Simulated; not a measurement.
Reactions of `Cl[SiH2][CH2][GeH3]`.

Calculated with an electronic-structure code (gas phase, PBE0-D4/def2-TZVP geometries, no zero-point term in ΔE). CCSD(T)/CBS is the MP2 limit (def2-TZVPP, def2-QZVPP) plus CCSD(T) − MP2 in def2-TZVPP, frozen cores. This one scheme is used for every species. DFT in def2-TZVPP. B3LYP here is the variant with VWN-RPA as its local correlation; programs differ in this. Elements past krypton have def2 core potentials. For Ge, I outer-core shells are correlated without core-valence functions, which leaves a few kJ/mol of doubt a bond. Scalar relativity is left out up to krypton. One conformer a species, not always the lowest.

```tsv
reaction	B3LYP-D4 (eV)	r2SCAN-D4 (eV)	CCSD(T)/CBS(def2) (eV)
`Cl[SiH2][CH2][GeH3]` + `[OH][GeH3]` → `[OH][GeH2][GeH3]` + `C[SiH2]Cl`	-0.46	-0.45	-0.36
`Cl[SiH2][CH2][GeH3]` + `O[Si]1(F)CO1` → `F[Si]1([GeH3])CO1` + `OC[SiH2]Cl`	1.93	1.99	2.11
`Cl[SiH2][CH2][GeH3]` → `ClC[SiH2][GeH3]`	1.49	1.54	1.59
`Cl[SiH2][CH2][GeH3]` → `C[SiH2][GeH2][Cl]`	-0.07	-0.04	0.06
`Cl[SiH2][CH2][GeH3]` + `BN(C)[SiH2][SiH3]` → `BN([SiH2][SiH3])[SiH2]Cl` + `C[CH2][GeH3]`	-0.69	-0.64	-0.68
`Cl[SiH2][CH2][GeH3]` + `N[SiH2][SiH3]` → `[SiH3][SiH2][NH][GeH3]` + `C[SiH2]Cl`	-0.23	-0.19	-0.18
`Cl[SiH2][CH2][GeH3]` → `C[SiH2]Cl` + `[GeH2]`	1.46	1.76	1.69
`Cl[SiH2][CH2][GeH3]` + `[SiH3]S` → `[SiH3]SC[SiH2]Cl` + GeH₄	0.48	0.55	0.58
`Cl[SiH2][CH2][GeH3]` + `[AlH2][CH2]CI` → `[AlH2][CH2][CH2][GeH3]` + `Cl[SiH2]CI`	0.30	0.35	0.29
`Cl[SiH2][CH2][GeH3]` + `O[SiH](F)F` → `O[SiH2][CH2][GeH3]` + `F[SiH](F)Cl`	0.29	0.28	0.29
```

Largest T1 diagnostic: 0.013, for `F[Si]1([GeH3])CO1`.

Wall times of runs on species here (3 to 15 atoms): PBE0-D4/def2-TZVPP single point (24 runs), 0.4 to 7.5 s each on 2 to 4 threads, plus one NVIDIA H100 GPU for one of the runs; CCSD(T)/def2-TZVPP single point (24 runs), 1.2 s to 18 min each on 2 to 4 threads, plus one NVIDIA H100 GPU for 2 of the runs. They ran on various AMD EPYC, Arm Neoverse and Intel Xeon processors (where recorded). Some hosts and some GPUs were shared, so the times are rough. The program was a development build.
